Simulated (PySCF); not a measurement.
Bonds: Au1-N2 2.024 Å, Au1-C8 1.949 Å, N2-C3 1.152 Å, C3-C4 1.446 Å, C8-N9 1.163 Å. C4 carries H5, H6, H7.

Geometry: PBE0-D3(BJ)/def2-SVP; GIAO absolute shieldings from PySCF 2.14, gas phase, scalar relativity only through the core potential, averaged over equivalent atoms.

At KT2/pcSseg-1 (def2-TZVP on Au) (140 basis functions, 16 s wall time on 1 thread of an Arm Neoverse V2, shared host):
```json
{"atoms": "N9", "σ (ppm)": "-55.6"}
{"atoms": "N2", "σ (ppm)": "56.8"}
{"atoms": "C8", "σ (ppm)": "72.0"}
{"atoms": "C3", "σ (ppm)": "80.2"}
{"atoms": "C4", "σ (ppm)": "181.6"}
{"atoms": "H5/H6/H7", "σ (ppm)": "28.99"}
```

Estimate the result of repeating the calculation with PBE0/pcSseg-1 (def2-TZVP on Au).

Answers


```tsv
atoms	σ at PBE0/pcSseg-1 (def2-TZVP on Au)	change
N9	-78.9	-23.3
N2	40.7	-16.1
C8	55.1	-16.9
C3	67.9	-12.3
C4	183.2	+1.6
H5/H6/H7	29.07	+0.08
```

The largest change is at N9 (nitrogen bonded to C). Cost: 140 basis functions, 12 s wall time on 1 thread of an Arm Neoverse V2, shared host. The order of the carbon signals is the same at both levels.

Au is described by an effective core potential, so it has no shielding of its own here; spin–orbit effects on the atoms bonded to it, which can be large, are absent, and the values of these neighbours are rough.
